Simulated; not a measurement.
Question: The table gives one normalised radial function P(r) = r R(r) of Cm2+ in [Rn] 5f7 7s1 (r in bohr). Method: scalar-relativistic Kohn-Sham, r2SCAN, spin-unpolarised, spherical densities, finite nucleus; meta-GGA in the generalised Kohn-Sham scheme; Fermi nuclear charge, rms radius 5.8153 fm; computed with a radial shooting solver on a logarithmic mesh with Libxc functionals.

| r | P |
|---|---|
| 0.001575 | 0.0054 |
| 0.002151 | 0.0087 |
| 0.002939 | 0.0142 |
| 0.004015 | 0.0227 |
| 0.005529 | 0.0364 |
| 0.007553 | 0.0562 |
| 0.01032 | 0.0837 |
| 0.01421 | 0.1190 |
| 0.01941 | 0.1539 |
| 0.02652 | 0.1732 |
| 0.03652 | 0.1486 |
| 0.0499 | 0.0544 |
| 0.06817 | -0.1002 |
| 0.09313 | -0.2274 |
| 0.1282 | -0.1750 |
| 0.1752 | 0.0958 |
| 0.2394 | 0.3272 |
| 0.3296 | 0.1460 |
| 0.4503 | -0.3289 |
| 0.6152 | -0.4596 |
| 0.8472 | 0.0824 |
| 1.157 | 0.7386 |
| 1.581 | 0.9123 |
| 2.16 | 0.6177 |
| 2.975 | 0.2439 |
| 4.064 | 0.0562 |
| 5.552 | 0.0072 |
| 7.646 | 0.0004 |
| 10.45 | 0.0000 |

Which n and l does it have? It may be an empty orbital.

Answer: n = 6, l = 1: the number of nodes gives n - l - 1 = 4, the rise at small r (about r^(l+1), flatter next to the nucleus through relativity) gives l, and the extent must fit the shell. The curve is that of 6p. 6p: eigenvalue -42.181 eV, 4 radial nodes at r = 0.0562, 0.159, 0.364, 0.817 bohr, <r> = 1.66 bohr, 90 % of the charge inside 2.39 bohr.

Timing: the calculation behind this took 0.21 s of wall time on one thread (processor not recorded).
